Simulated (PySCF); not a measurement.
Geometry (Å), X unknown:
| atom | x | y | z |
| --- | --- | --- | --- |
| X1 | -0.97 | -0.03 | -0.81 |
| P2 | -1.07 | 0.00 | 2.18 |
| H3 | 0.11 | 0.15 | 2.96 |
| H4 | -1.61 | -1.10 | 2.89 |
| H5 | -1.83 | 1.02 | 2.82 |
| F6 | -0.97 | -0.03 | -2.72 |
| P7 | 1.98 | -0.01 | -1.44 |
| H8 | 2.55 | -1.06 | -2.20 |
| H9 | 2.95 | 0.00 | -0.40 |
| H10 | 2.51 | 1.08 | -2.18 |
| F11 | -2.86 | -0.04 | -0.49 |
| F12 | -0.38 | 1.74 | -0.30 |
| F13 | -0.37 | -1.79 | -0.29 |

Total charge 0, multiplicity 1, PBE0-D3(BJ)/def2-SVP geometry.

GIAO shieldings of the other atoms, PBE0, x2c-TZVPall-2c with free s on X and pcSseg-1 elsewhere, two-component X2C with screened spin–orbit coupling, gas phase (PySCF).

```tsv
atoms	spin-free (ppm)	with spin–orbit (ppm)
P2/P7	544.3	560.2
F6/F11	-12.4	-12.4
F12/F13	2.3	2.9
H3/H4/H5/H8/H9/H10	28.44	28.62
```

The difference holds spin–orbit coupling and the nuclei's own spin-dependent field terms, which count from fluorine on.

What is X, and roughly what is its own shielding with spin–orbit coupling?

Answers

X is zirconium (Zr); σ = 2207 ppm at X1. The compound is SMILES [F][Zr]([F])([F])([F])(<-[PH3])<-[PH3], F$_{4}$H$_{6}$P$_{2}$Zr.

Of two timed runs behind this (inputs of 13 atoms), the shorter took 78 s of wall time and the longer 5.1 min, on one thread of Arm Neoverse V2. The hosts were shared with other jobs, which can slow a run.
